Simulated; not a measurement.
Results of a calculation; reference values are marked as such.
Species: the radium ion Ra+. Configuration: [Rn] 7s1. Level of theory: Dirac Kohn-Sham, PBEsol, spin-unpolarised, spherical densities, point nucleus (a radial shooting solver on a logarithmic mesh with Libxc functionals).

Unscreened Slater integrals over Kohn-Sham orbitals (hartree). Large and small components are both included.

integral            value
F0(7s1/2,7s1/2)   0.21013
F0(7s1/2,6p3/2)   0.25470
G1(7s1/2,6p3/2)  0.031495
F0(7s1/2,6p1/2)   0.25878
G1(7s1/2,6p1/2)  0.019831
F0(7s1/2,6s1/2)   0.26251
G0(7s1/2,6s1/2)  0.011384
F0(6p3/2,6p3/2)   0.41732
F2(6p3/2,6p3/2)   0.22752
F0(6p3/2,6p1/2)   0.44130
G2(6p3/2,6p1/2)   0.22992
F0(6p3/2,6s1/2)   0.46311
G1(6p3/2,6s1/2)   0.27425
F0(6p1/2,6p1/2)   0.47182
F0(6p1/2,6s1/2)   0.50050
G1(6p1/2,6s1/2)   0.34025
F0(6s1/2,6s1/2)   0.53681

Run time: the calculation behind this needed 0.22 s (wall time) on one thread of Intel Xeon Platinum 8488C. The host was shared with other jobs.
